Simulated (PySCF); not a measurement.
These compounds are isomers of formula C6H9FOSi.

A. `C#C[C@@H]1COC[C@@H](F)[SiH2]1`
B. SMILES CC#CC[SiH2]O/C=C\F
C. SMILES c1oc([SiH](C)C)c(F)c1

Spectrum 1. 1H NMR (500 MHz, computed): δ 6.58 (m, 1H), 5.81 (m, 1H), 5.13 (t, 2H), 2.07 (t, 2H), 1.92 (s, 3H). 13C{1H} NMR (computed): δ 143.9 (CH), 134.2 (CH), 80.8 (C), 78.2 (C), 6.1 (CH2), 4.9 (CH3).

Spectrum 2. 1H NMR (500 MHz, computed): δ 4.80 (m, 1H), 4.64 (m, 1H), 4.53 (m, 1H), 4.46 (m, 1H), 4.19 (m, 1H), 3.52 (m, 1H), 3.30 (m, 1H), 2.51 (m, 1H), 1.49 (d, 1H). 13C{1H} NMR (computed): δ 86.3 (C), 85.6 (CH), 77.8 (CH2), 76.3 (CH), 75.4 (CH2), 12.8 (CH).

Spectrum 3. 1H NMR (500 MHz, computed): δ 7.53 (m, 1H), 6.49 (m, 1H), 4.96 (sept, 1H), 0.38 (d, 6H). 13C{1H} NMR (computed): δ 174.0 (C), 150.7 (CH), 143.8 (C), 108.6 (CH), -3.8 (CH3).

[PySCF 2.14.0 with density-fitted response routines: structure optimised with GFN2-xTB; NMR shieldings at PBE0/pcSseg-1/GIAO; no solvent model; one averaged value for each set of equivalent atoms; one computed conformer; relativity neglected]

References, each an isolated molecule treated in the same way: 1H, 13C vs TMS. Splittings of carbon signals by F and P are missing where no couplings were computed. Where no couplings were computed, multiplicities follow the n + 1 count of equivalent neighbours, and m marks all less simple cases (inequivalent or close neighbours, rings, F or P nearby). Shifts are as computed. Against solution values, carbons near 30 ppm lie about +3 ppm off and those near 130 ppm about +5 ppm. Of 1211 compounds with measured shifts, 218 miss one by over three times the rms of a fit or turn the order of signals round; such compounds aren't used in these exercises.

Q: Match each spectrum to its structure.

A: 1–B, 2–A, 3–C.

- Spectrum 1 (B): 6 13C signals; δC 134.2 is an alkene carbon bearing oxygen; δC 80.8 is an alkyne carbon.
- Spectrum 2 (A): 6 13C signals; δC 86.3 is an alkyne carbon; δC 85.6 is an sp3 CH bonded to F and Si.
- Spectrum 3 (C): 5 13C signals; δC 174.0 is an aromatic carbon bearing fluorine; δC -3.8 is a methyl carbon bonded to Si.

Cost: 3 timed runs behind this (PBE0/pcSseg-1 NMR shielding; inputs of 18 atoms) took 36 to 99 s of wall time each, on one thread of Arm Neoverse N1 or Intel Xeon at 2.5 GHz (where recorded). Some hosts were shared with other jobs.
